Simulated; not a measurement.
C2H9AlO (`[CH3][AlH-]([CH3])[OH2+]`), 13 atoms. Total charge 0; spin multiplicity 1. Hardware: A = 2 threads of an AMD EPYC 7R13 on a shared host; B = 2 threads of an AMD EPYC 7R13 on a shared host and a share of an NVIDIA H100 80 GB. Correlated methods freeze the cores. Open-shell runs search over several starts.

(1) How many basis functions does each run have, and how long does it take? RKS PBE0-D4/def2-QZVPP energy [B]; UKS ωB97X-V/def2-TZVPP energy of the cation [A]; RKS PBE-D4/def2-TZVPP energy and forces [A]; UKS ωB97M-V/def2-TZVPP energy of the cation [A]; UHF-MP2/def2-QZVPP energy of the cation [B]; UKS PBE-D4/def2-TZVPP energy of the cation [A]; RKS B97M-V/def2-TZVPP energy [A]; UHF-CCSD(T)/def2-TZVPP energy of the cation [B]; RKS BLYP-D4/def2-TZVPP energy [A]; RHF-CCSD(T)/cc-pV(Q+d)Z energy [B]; RHF-CCSD(T)/cc-pV(T+d)Z energy [B]; UKS PBE0-D4/def2-TZVPP energy of the cation [A]. (Estimate.)

Results:

(1) The program gave: Other jobs shared the machine, so times are rough.

```csv
level,job,functions,wall time,peak host memory (GiB)
RKS BLYP-D4/def2-TZVPP,energy [A],261,3.3 s,0.34
RKS PBE-D4/def2-TZVPP,energy and forces [A],261,4 s,0.34
RKS B97M-V/def2-TZVPP,energy [A],261,11 s,0.42
RHF-CCSD(T)/cc-pV(T+d)Z,energy [B],255,14 s,0.79
UKS PBE-D4/def2-TZVPP,energy of the cation [A],261,18 s,0.75
RKS PBE0-D4/def2-QZVPP,energy [B],511,18 s,1.1
UKS PBE0-D4/def2-TZVPP,energy of the cation [A],261,20 s,0.85
UHF-CCSD(T)/def2-TZVPP,energy of the cation [B],261,24 s,0.82
UHF-MP2/def2-QZVPP,energy of the cation [B],511,25 s,1.1
RHF-CCSD(T)/cc-pV(Q+d)Z,energy [B],499,33 s,2.7
UKS ωB97X-V/def2-TZVPP,energy of the cation [A],261,53 s,1.4
UKS ωB97M-V/def2-TZVPP,energy of the cation [A],261,59 s,1.4
```
